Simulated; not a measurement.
Reaction (ligand exchange at a Ge–C bond): `CC#[C][GeH3]` + `OCS` → `OC[S][GeH3]` + `C#CC`

Calculated with an electronic-structure code (gas phase, PBE0-D4/def2-TZVP geometries, no zero-point term in ΔE). CBS: MP2 limit from def2 TZ/QZ plus the TZ coupled-cluster correction, frozen cores. This one scheme is used for every species. DFT in def2-TZVPP. For Ge outer-core shells are correlated without core-valence functions, which leaves a few kJ/mol of doubt a bond. Scalar relativity is left out up to krypton. Each species was taken in one conformer, which may not be the lowest.

| species | ωB97X-V energy (Eh) |
| --- | --- |
| `CC#[C][GeH3]` | -2194.68289 |
| `OCS` | -513.87713 |
| `OC[S][GeH3]` | -2591.91136 |
| `C#CC` | -116.66003 |

(1) Work out ΔE.

Largest T1 diagnostic among the species: 0.012.

Results:

(1) ΔE = (-2591.91136) + (-116.66003) − (-2194.68289) − (-513.87713) = -0.01137 Eh = -29.9 kJ/mol. CCSD(T)/CBS gives -30.9 kJ/mol.

The D4 term adds −4.9 kJ/mol with B3LYP and −2.6 kJ/mol with PBE0; it sums over pairs of atoms, weighted by their polarisabilities, and B3LYP, whose exchange is more repulsive, gets the larger term. In def2-TZVPP, CCSD(T) changes the Hartree–Fock value by −3.1 kJ/mol (the triples alone add −1.7 kJ/mol) and MP2 changes it by −3.9 kJ/mol.

B3LYP here is the variant with VWN-RPA as its local correlation; programs differ in this.

Wall times of runs on species here (7 to 10 atoms): PBE0-D4/def2-TZVPP single point (4 runs), 0.75 to 3.2 s each; wB97X-V/def2-TZVPP single point (4 runs), 2.1 to 8 s each; PBE0-D4/def2-TZVP vibrational analysis (2 runs), 21 to 35 s each; CCSD(T)/def2-TZVPP single point (4 runs), 7 s to 2.7 min each. They ran on 2 to 4 threads of various Arm Neoverse and Intel Xeon processors. The hosts were shared with other jobs. The program was a development build.
